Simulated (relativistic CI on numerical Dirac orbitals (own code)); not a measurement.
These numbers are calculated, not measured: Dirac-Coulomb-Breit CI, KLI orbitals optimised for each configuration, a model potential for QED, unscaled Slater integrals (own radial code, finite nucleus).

Configurations in the expansion (outside the closed core [Ne]): 3s²3p⁶3d, 3s²3p⁵3d², 3s3p⁶3d², 3s²3p⁶4s, 3s²3p⁶4p, 3s²3p⁶4d, 3s²3p⁵3d4s, 3s²3p⁶4f, 3s²3p⁵3d4p, 3s²3p⁵3d4d, 3s²3p⁵3d4f, 3s²3p⁶5s, 3s3p⁶3d4s, 3s²3p⁶5p, 3s²3p⁶5d, 3s²3p⁶5f, 3s²3p⁶5g, 3s3p⁶3d4p, 3s3p⁶4s², 3p⁶3d²4p, 3s²3p⁵3d5s, 3p⁶3d³, 3p⁵3d⁴, 3p⁵3d³4s, 3p⁶3d²4s, 3p⁵3d²4s². Double excitations out of closed p, d and f shells are left out; levels of such configurations are missing from the list, as are those of other unlisted configurations, and high levels can miss mixing partners. These lack a partner that the ground configuration has and come out too high: 3s²3p⁵3d4p, 3s²3p⁵3d4d, 3s²3p⁵3d4f, 3s²3p⁵3d5s.

At this charge energies of transitions that change n are usually good to better than 1 %, and those within a shell (Δn = 0) to a few per cent.

Outline of the computed level scheme of Rg XCIII. Lowest level of each configuration: 3s²3p⁶3d ²D3/2 at 0.00 eV; 3s²3p⁵3d² ⁴D°3/2 at 437.94 eV; 3s3p⁶3d² ⁴F3/2 at 3625.21 eV.

Some strong electric-dipole decays among the lowest 45 levels: 3s3p⁶3d² ⁴P1/2 → 3s²3p⁵3d² ²P°3/2 (2.4e+14 s⁻¹); 3s²3p⁵3d² ²D°3/2 → 3s²3p⁶3d ²D3/2 (2.4e+14 s⁻¹); 3s3p⁶3d² ⁴F5/2 → 3s²3p⁵3d² ²G°7/2 (1.8e+14 s⁻¹); 3s²3p⁵3d² ²P°3/2 → 3s²3p⁶3d ²D5/2 (1.5e+14 s⁻¹); 3s²3p⁵3d² ²D°5/2 → 3s²3p⁶3d ²D5/2 (1.5e+14 s⁻¹); 3s²3p⁵3d² ²F°7/2 → 3s²3p⁶3d ²D5/2 (1.5e+14 s⁻¹); 3s²3p⁵3d² ²P°1/2 → 3s²3p⁶3d ²D3/2 (1.2e+14 s⁻¹); 3s3p⁶3d² ⁴F3/2 → 3s²3p⁵3d² ⁴D°3/2 (9.7e+13 s⁻¹).

LS names give the leading component of a level, which can be under half, so a name can repeat, a term be missing and a line seem to break the LS rules.

The run behind this needed 1.5 s of wall time on one thread of Arm Neoverse V2. The host was shared with other jobs.
